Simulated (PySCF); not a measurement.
U(51+): ionisation energy

U(51+) [Kr] 4d5 (6S) → U(52+) [Kr] 4d4 (5D), as a difference of total energies. All numbers are calculated (PySCF 2.14, no relativity, point nucleus, in an even-tempered Gaussian basis (17 s from 6.6 bohr⁻², ratio 2.5; 12 p from 8.6 bohr⁻², ratio 2.5; 8 d from 8.6 bohr⁻², ratio 2.5; 4 f from 39 bohr⁻², ratio 2.7; 3 g from 58 bohr⁻², ratio 2.7)). Correlated levels: outer shells: [Ar] 3d10 frozen; virtual orbitals above 40 to 60 times the deepest correlated orbital energy dropped. The calculations carry no spin-orbit coupling.

```tsv
method	ionisation energy (eV)
UHF	2961.3
LDA	2960.8
PBE	2960.8
PBE0	2961.4
r2SCAN	2962.0
B97-3	2961.6
PW91	2961.0
MP2 (outer shells)	2960.8
SCS-MP2 (outer shells)	2960.5
```

Spin-orbit coupling is strong in these open shells (close to jj coupling). The scalar numbers leave it out and a first-order estimate fails, so it can dominate the gap to the real levels.

The gap to the reference is mostly relativistic.

For comparison: 2938 ± 4 eV (theoretical estimate listed by NIST; NIST Atomic Spectra Database, ionization energies).
